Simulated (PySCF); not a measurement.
Species: In(NCMe)Cl3, C2H3Cl3InN.
Geometry (PBE0-D3(BJ)/def2-SVP, Å), atoms numbered from 1 in this order:
```
atom  x, y, z in Å
In1    0.191    0.042   -2.545
N2     0.084    0.014   -0.230
C3    -0.013   -0.016    0.917
C4    -0.142   -0.056    2.355
H5    -1.206   -0.119    2.626
H6     0.289    0.856    2.791
H7     0.386   -0.936    2.749
Cl8    2.516    0.065   -2.823
Cl9   -0.999    2.021   -2.913
Cl10  -0.981   -1.947   -2.921
```

Theory: PBE0-D3(BJ)/def2-SVP geometry optimisation, gas phase, def2 core potentials past Kr (PySCF 2.14.0).

(1) Which atoms are bound to In1, and at what distances?

(2) List the angles at In1.

(3) What is the shape at In1?

(4) What are the other bond lengths?

(5) Give some angles away from the centre.

## Answers

(1) 4 atoms: N2 2.317 Å, Cl9 2.339 Å, Cl10 2.340 Å, Cl8 2.342 Å. The nearest atom not counted as bound is C3, at 3.47 Å.

(2) 
```tsv
angle	degrees	distance of the outer atoms (Å)
Cl8–In1–Cl10	119.1	4.04
Cl8–In1–Cl9	118.6	4.02
Cl9–In1–Cl10	116.1	3.97
N2–In1–Cl8	99.5	3.56
N2–In1–Cl9	98.3	3.52
N2–In1–Cl10	97.3	3.50
```

(3) Distorted tetrahedral: angles from 97.3° to 119.1°; τ4 = (360° − α − β)/141° = 0.87 with α and β the two widest (0 for a square, 1 for a tetrahedron).

(4) N2–C3 1.151 Å; C3–C4 1.445 Å; C4–H5, C4–H6, C4–H7 1.099 Å.

(5) In1–N2–C3 177.6°, N2–C3–C4 179.7°.

Point group: near C3v, missed by 0.17 Å at most; the miss may be what the optimiser left on a soft mode. Charge 0, singlet. No PBE0-D3(BJ)/def2-SVP frequencies stand behind this structure, so it isn't proved a minimum.

Cost: the PBE0-D3(BJ)/def2-SVP geometry optimisation behind this (10 atoms in its input) took 1.7 min of wall time on one thread of AMD EPYC 9R14, with a peak memory of 0.55 GiB. The host was shared with other jobs, which can slow a run.
